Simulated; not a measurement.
Program: an electronic-structure code. Geometries: PBE0-D4/def2-TZVP. ΔE: electronic, gas phase. CCSD(T)/CBS is the MP2 limit (def2-TZVPP, def2-QZVPP) plus CCSD(T) − MP2 in def2-TZVPP, frozen cores. DFT in def2-TZVPP. B3LYP here is the variant with VWN-RPA as its local correlation; programs differ in this. HSE06 is defined as in plane-wave codes. For Ge outer-core shells are correlated without core-valence functions, which leaves a few kJ/mol of doubt a bond. Scalar relativity is left out up to krypton. One conformer a species, not always the lowest.

`CC[Si](F)(F)Cl` + `[CH3][GeH3]` → `F[SiH](F)Cl` + `C[CH2][GeH2][CH3]`  (redistribution)

(1) Is it downhill or uphill in electronic energy at CCSD(T)/CBS, and by how much? (Best estimate.)

(2) What do these levels give: B3LYP-D4, r2SCANh-D4, BHLYP-D4, B2PLYP, BLYP, r2SCAN0, HSE06, RPA@PBE/def2-TZVPP, HF/def2-TZVPP, CCSD/def2-TZVPP, CCSD(T)/def2-TZVPP, CCSD/CBS(def2)? (Best estimate.)

Largest T1 diagnostic among the species: 0.011.

Results:

(1) The calculation gave: Uphill: ΔE = +25.1 kJ/mol.

(2) The program gave: B3LYP-D4 31.7, r2SCANh-D4 33.9, BHLYP-D4 32.2, B2PLYP 27.5, BLYP 28.8, r2SCAN0 33.7, HSE06 32.0, RPA@PBE/def2-TZVPP 21.9, HF/def2-TZVPP 30.0, CCSD/def2-TZVPP 25.0, CCSD(T)/def2-TZVPP 24.5, CCSD/CBS(def2) 25.6 kJ/mol.

Leaving LDA and LC-ωPBE aside and taking each functional with its dispersion term where it has one, the values, not all of them listed here, spread over 11.8 kJ/mol, from B2PLYP to B97M-V. LDA lies +4.6 kJ/mol from PBE without D4. In def2-TZVPP, CCSD(T) changes the Hartree–Fock value by −5.5 kJ/mol (the triples alone add −0.4 kJ/mol) and MP2 changes it by −8.5 kJ/mol. At CCSD(T), def2-SVP lies +6.5 kJ/mol from the extrapolated value and def2-TZVPP −0.6 kJ/mol.

Wall times of runs on species here (5 to 14 atoms): PBE0-D4/def2-TZVPP single point (4 runs), 2.4 to 4.3 s each; CCSD(T)/def2-SVP single point (4 runs), 1.6 to 9.5 s each; r2SCANh-D4/def2-TZVPP single point (4 runs), 3.4 to 7.5 s each; B97M-V/def2-TZVPP single point (4 runs), 7 to 11 s each; MP2/def2-QZVPP single point (4 runs), 15 to 32 s each; PBE0-D4/def2-TZVP vibrational analysis (4 runs), 52 s to 3.8 min each. They ran on 2 to 4 threads of Arm Neoverse V1 (where recorded). Some hosts were shared with other jobs. The program was a development build.
